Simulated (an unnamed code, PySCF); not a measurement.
C₃H₁₀AlCl₂N (SMILES CN(C)C.[Cl][AlH][Cl]), singlet, geometry from GFN2-xTB (such geometries of metal compounds can be far from the true shape), with bond 13-7 at 1.4 times its length. Base run: CASSCF(6,4)/STO-3G in PySCF.

Here is a job for PySCF.
```python
from pyscf import gto, scf, mcscf
import numpy

mol = gto.M(
    atom='''
Al   -0.607942   -0.126563    0.668278
H    -1.275536   -1.503789    0.832744
Cl    0.760711    0.340590    2.123013
Cl   -1.842951    1.342491   -0.055829
C     1.447482   -1.738560   -0.596452
N     0.590786   -0.628755   -0.995097
C     1.400901    0.496724   -1.445633
C    -0.302550   -1.065140   -2.060944
H     2.021703   -2.124623   -1.444293
H     0.826973   -2.534938   -0.186838
H     2.130994   -1.407211    0.183000
H     0.746368    1.324538   -1.718210
H     2.264153    0.114409   -2.652998
H     2.046088    0.824400   -0.630555
H     0.257308   -1.445676   -2.920805
H    -0.954136   -1.849559   -1.677336
H    -0.926440   -0.230697   -2.375574
''',
    basis='sto-3g',
    charge=0,
    spin=0,
    verbose=4,
)

mf = scf.RHF(mol)
mf.kernel()
mc = mcscf.CASSCF(mf, 4, 6)
mc.fix_spin_(ss=0.0)
mc.kernel()
occ = numpy.linalg.eigvalsh(mc.fcisolver.make_rdm1(mc.ci, mc.ncas, mc.nelecas))[::-1]
ss = mc.fcisolver.spin_square(mc.ci, mc.ncas, mc.nelecas)[0]
print('natural occupations', occ.round(4), ' <S^2>', round(ss, 4))
```

Programs used: unnamed code, PySCF; a row that names a program was run with it.

The base run was repeated with changes; each row names its change, and settings that it needs were set with it.

```tsv
change	ΔE vs base (kcal/mol)	natural occupations	<S^2> of the state	outcome
base	0.000	2.00 2.00 1.91 0.09	0.00	converged
orbitals = fixed (CASCI)	25.15	2.00 2.00 2.00 0.00	0.00	converged
active space = 10 electrons, 9 orbitals	?	?	0.00	converged
start = MP2 natural orbitals	-0.228	2.00 2.00 1.91 0.09	0.00	converged
orbitals = fixed (CASCI); correction = SC-NEVPT2	?	2.00 2.00 2.00 0.00	0.00	converged
state_average = 2 states	?	-	-	converged
fix_spin_ = off	0.000	2.00 2.00 1.91 0.09	0.00	converged
conv_tol = 1e-5	25.15	2.00 2.00 2.00 0.00	0.00	converged
active space = 6 electrons, 6 orbitals	8.30	1.99 1.99 1.98 0.03 0.01 0.01	0.00	converged
code = unnamed; correction = SC-NEVPT2, all electrons	-150.5	-	-	converged
active space = 4 electrons, 4 orbitals	-	-	-	not converged
```

Complete the blanks.


- active space = 10 electrons, 9 orbitals, ΔE vs base (kcal/mol): -5.54
- active space = 10 electrons, 9 orbitals, natural occupations: 2.00 1.99 1.99 1.98 1.98 0.03 0.02 0.01 0.01
- orbitals = fixed (CASCI); correction = SC-NEVPT2, ΔE vs base (kcal/mol): -140.3
- state_average = 2 states, ΔE vs base (kcal/mol): 10.76

Active orbitals are taken around the Fermi level unless the row says otherwise; CASSCF can end in different local minima, and two programs can end on different orbitals. State-averaged rows give the lowest state.
